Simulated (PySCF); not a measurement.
Al(H)3(PH3) (AlH₆P), SMILES P.[AlH3] (of its parts, which are bonded in the computed structure), neutral, multiplicity 1.

Coordinates come from a PBE-D3(BJ)/def2-TZVP optimisation.

Computed with PBE-D3(BJ)/def2-TZVP (PySCF 2.14.0).

Frequencies are harmonic and unscaled.

Modes within 1.5 cm⁻¹ of each other (mostly degenerate sets) share a row, with their intensities summed.

```
mode   ν (cm⁻¹)  IR (km/mol)  moving atoms (share of kinetic energy)
-----  --------  -----------  --------------------------------------
1           142          0.0                                 H 100 %
2–3         192          0.8                                  H 98 %
4           255          1.2                  Al 49 %, P 41 %, H 9 %
5–6         496         12.3                           H 86 %, P 9 %
7           665        551.0                          H 92 %, Al 8 %
8–9         728        264.3                                  H 96 %
10          963         37.3                                  H 92 %
11–12      1080         14.9                                  H 98 %
13–14      1824        451.5                                  H 95 %
15         1827         27.3                                 H 100 %
16         2383         26.9                                  H 98 %
17–18      2402         27.6                                  H 97 %
```
